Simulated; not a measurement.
Basis-set series for `CC1=CC(C(F)(F)F)=[O+][Ti-]([OH])([OH])([OH])[O]1`. Total charge 0; spin multiplicity 1. The geometry is a stationary point of PBE0-D4/def2-TZVP. It is one conformer, not always the lowest.

```csv
functional,basis,functions,energy (Eh),HOMO (eV),LUMO (eV)
PBE0-D4,def2-TZVPP,565,-1719.39486,-7.76,-2.47
PBE0-D4,def2-QZVPP,1044,-1719.45600,-7.79,-2.50
ωB97M-V,def2-TZVPP,565,-1720.18645,-9.89,-0.36
ωB97M-V,def2-QZVPP,1044,-1720.24350,-9.91,-0.41
```

Problem. Give the rows for def2-SVP. (Best estimate.)

Solution. The calculation gave: 
```json
{"functional": "PBE0-D4", "basis": "def2-SVP", "functions": "248", "energy (Eh)": "-1718.25124", "HOMO (eV)": "-7.61", "LUMO (eV)": "-2.29"}
{"functional": "ωB97M-V", "basis": "def2-SVP", "functions": "248", "energy (Eh)": "-1719.01891", "HOMO (eV)": "-9.70", "LUMO (eV)": "-0.14"}
```

Scalar relativity is left out up to krypton.

Results of the Gaussian-basis code of the program.

Wall-clock times of runs on this molecule (21 atoms): PBE0-D4/def2-TZVPP single point, 2.5 s; PBE0-D4/def2-TZVP relaxation, 28 s. They ran on one NVIDIA H100 GPU, with 11 threads of AMD EPYC 7R13. The hosts were shared, so the times are rough. The program was a development build.
